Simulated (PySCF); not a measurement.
At(CH3)2Cl at several levels of theory

Computed with PySCF 2.14.0 (density fitting, no spin-orbit coupling) at the geometry relaxed with BP86:

```xyz
10
At(CH3)2Cl (singlet)
At   -0.2555    0.3225   -0.0168
C     2.0159    0.3903   -0.2387
H     2.2350    0.7540   -1.2577
H     2.4035    1.0553    0.5525
H     2.2513   -0.6787   -0.0834
C    -0.3008    2.6774   -0.3840
H     0.1018    2.8892   -1.3919
H    -1.3658    2.9728   -0.3188
H     0.2913    3.1759    0.4059
Cl    0.1488   -2.3579    0.3604
```

| level | basis | state | HOMO (eV) | gap (eV) | charge on At1 (e) | dipole about the centre of mass (D) | largest force component (eV/Å) |
| --- | --- | --- | --- | --- | --- | --- | --- |
| BP86 | At def2-SVP with ECP60, C def2-SVP, H def2-SVP, Cl def2-SVP | singlet | -5.23 | 2.31 | 0.49 | 5.64 | 0.03 |
| CAM-B3LYP | the same | singlet | -7.65 | 6.68 | 0.54 | 6.29 | 0.51 |
| TPSS | the same | singlet | -5.26 | 2.55 | 0.50 | 5.84 | 0.20 |
| HF | the same | singlet | -8.85 | 10.25 | 0.62 | 7.45 | 1.26 |
| BP86 | At def2-TZVP with ECP60, C def2-TZVP, H def2-TZVP, Cl def2-TZVP | singlet | -5.72 | 2.66 | 0.55 | 6.09 | 0.36 |

Charges are Mulliken's, which hang on the basis. The relaxation used the grid (50, 194), these runs (75, 302) or, all-electron (x2c bases, spin-free X2C Hamiltonian), (99, 590).

Task: What does BLYP with At def2-SVP with ECP60, C def2-SVP, H def2-SVP, Cl def2-SVP give here?

Result: state singlet, HOMO (eV) -4.89, gap (eV) 2.24, charge on At1 (e) 0.49, dipole about the centre of mass (D) 5.45, largest force component (eV/Å) 0.30. Time: 5.3 s on 2 threads of Arm Neoverse V2, with other jobs on the host, from an already converged density.

In the first row's basis the gap widens with exact exchange: 2.2 to 2.6 eV for BLYP, BP86, TPSS (none); 6.7 to 10.3 eV for CAM-B3LYP, Hartree–Fock (rising or full at long range).
